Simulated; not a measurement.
Computed with an electronic-structure code on PBE0-D4/def2-TZVP structures; ΔE is electronic, products minus reactants. CCSD(T)/CBS adds triple-zeta CCSD(T) − MP2 to the extrapolated MP2 energy (def2 sets, frozen cores). This one scheme is used for every species. DFT in def2-TZVPP. Triplets are unrestricted, without spin–orbit coupling. Each species was taken in one conformer, which may not be the lowest.

Reaction (formal loss of a carbene): `C[Si](N)(N)N` → `[CH2]` (triplet) + `N[SiH](N)N`

`C[Si](N)(N)N`:

Z-matrix (Å, degrees):
```
C
Si 1 1.869
H 1 1.092 2 110.8
H 1 1.092 2 110.8 3 120.1
H 1 1.095 2 111.8 3 -120.0
N 2 1.722 1 105.3 3 55.0
N 2 1.722 1 105.3 3 -175.4
N 2 1.714 1 119.3 3 -60.2
H 6 1.007 2 120.2 1 -179.5
H 6 1.007 2 120.1 1 35.8
H 7 1.007 2 120.1 1 179.3
H 7 1.007 2 120.1 1 -36.0
H 8 1.006 2 120.2 1 -73.8
H 8 1.006 2 120.2 1 73.8
```

`[CH2]` (triplet):

Cartesian coordinates in Å:
```
C 0.169 -0.084 -0.202
H 0.361 -0.586 0.734
H -0.530 0.669 -0.532
```

`N[SiH](N)N`:

Z-matrix (Å, degrees):
```
Si
N 1 1.716
N 1 1.716 2 123.1
N 1 1.711 2 104.0 3 117.3
H 1 1.491 2 103.6 3 -116.5
H 2 1.006 1 120.2 3 83.5
H 2 1.007 1 121.2 3 -64.5
H 3 1.006 1 120.2 2 -83.5
H 3 1.007 1 121.2 2 64.5
H 4 1.006 1 120.0 2 -171.6
H 4 1.006 1 120.0 2 41.7
```

CCSD(T)/CBS gives +481.0 kJ/mol.

(1) Another level gave +457.3 kJ/mol. Which?
A. MP2/def2-TZVPP
B. PBE0/def2-TZVPP
C. CAM-B3LYP-D4/def2-TZVPP
D. CCSD/def2-TZVPP

Largest T1 diagnostic among the species: 0.011.

Results:

(1) D. CCSD/def2-TZVPP 457.3, CAM-B3LYP-D4 476.9, MP2/def2-TZVPP 483.0, PBE0 471.5 kJ/mol.

The D4 term adds +13.3 kJ/mol with B3LYP and +7.3 kJ/mol with PBE0; it sums over pairs of atoms, weighted by their polarisabilities, and B3LYP, whose exchange is more repulsive, gets the larger term. In def2-TZVPP, CCSD(T) changes the Hartree–Fock value by +142.1 kJ/mol (the triples alone add +11.7 kJ/mol) and MP2 changes it by +156.0 kJ/mol. From r2SCAN to r2SCAN0 (25 % exact exchange), in def2-TZVPP and without D4, ΔE moves by −4.4 kJ/mol.

B3LYP here is the variant with VWN-RPA as its local correlation; programs differ in this.

CCSD(T)/CBS has its own doubt, a few kJ/mol and more with outer-core shells, so smaller differences from it don't rank the levels.

Wall times of runs on species here (3 to 14 atoms): PBE0-D4/def2-TZVPP single point (3 runs), 0.5 to 2.9 s each; CAM-B3LYP-D4/def2-TZVPP single point (3 runs), 0.51 to 3.5 s each; B3LYP-D4/def2-TZVPP single point (3 runs), 0.66 to 4.6 s each; PBE0-D4/def2-TZVP relaxation (3 runs), 2.4 to 28 s each; CCSD(T)/def2-TZVPP single point (3 runs), 1 s to 2.7 min each; PBE0-D4/def2-TZVP vibrational analysis (3 runs), 1.9 s to 2.9 min each. They ran on 2 to 4 threads of various AMD EPYC, Arm Neoverse and Intel Xeon processors. The hosts were shared, so the times are rough. The program was a development build.
